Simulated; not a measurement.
Results of a calculation; reference values are marked as such.
All-electron atom: Ho in [Xe] 4f11 6s2 (the NIST ground configuration). Level of theory: non-relativistic Kohn-Sham, LDA (Slater exchange, Perdew-Wang correlation), spin-unpolarised, spherical densities, point nucleus; relativity is left out, which matters for an element this heavy (a radial shooting solver on a logarithmic mesh with Libxc functionals).

Normalised radial functions P(r) = r R(r), r in bohr:

```
   r/bohr * 4d, o 5p, + 4f (the largest magnitude, 1.44, reaches the edge; | marks zero, & curves that meet)
  0.00102                             &
 0.001197                             &
 0.001393                             &
 0.001635                             &
 0.001903                             &
 0.002233                             &
   0.0026                             &
 0.003051                             &
 0.003552                             &
 0.004168                             &
 0.004853                             &
 0.005695                             &
 0.006683                             &
  0.00778                             &
  0.00913                             &o
  0.01063                             &o
  0.01247                             &o
  0.01452                             &o
  0.01704                             & o
  0.01984                             +*o
  0.02328                             +*o
   0.0271                             +* o
   0.0318                             + *o
  0.03702                             +  *o
  0.04345                             +   &
  0.05099                             +   o*
  0.05936                             +   o  *
  0.06965                             |+ o     *
  0.08109                             |+o        *
  0.09516                             o +          *
   0.1108                           o | +            *
     0.13                         o   |   +          *
   0.1513                        o    |    +         *
   0.1776                       o     |      +     *
   0.2068                        o    |       *+
   0.2426                           o | *         +
   0.2847                       *     |o             +
   0.3315               *             |    o           +
    0.389        *                    |       o           +
   0.4528   *                         |        o           +
   0.5314  *                          |      o             +
   0.6186    *                        |  o                +
    0.726        *                  o |                  +
   0.8452             *       o       |                +
   0.9918                o *          |             +
    1.155             o        *      |           +
    1.355            o            *   |        +
    1.577             o             * |      +
    1.851               o            *|    +
    2.172                   o         *   +
    2.529                      o      *  +
    2.968                         o   * +
    3.455                           o *+
    4.054                            o*+
     4.72                            o&
    5.539                             &
    6.448                             &
    7.567                             &
    8.809                             &
    10.34                             &
    12.03                             &
    14.12                             &
```

4d: eigenvalue -160.71 eV, 1 radial node at r = 0.252 bohr, <r> = 0.598 bohr, 90 % of the charge inside 0.900 bohr. 5p: eigenvalue -25.015 eV, 3 radial nodes at r = 0.0940, 0.271, 0.682 bohr, <r> = 1.57 bohr, 90 % of the charge inside 2.33 bohr. 4f: eigenvalue -7.414 eV, 0 radial nodes, <r> = 0.806 bohr, 90 % of the charge inside 1.40 bohr.

The calculation behind this took 0.12 s on one thread (processor not recorded).
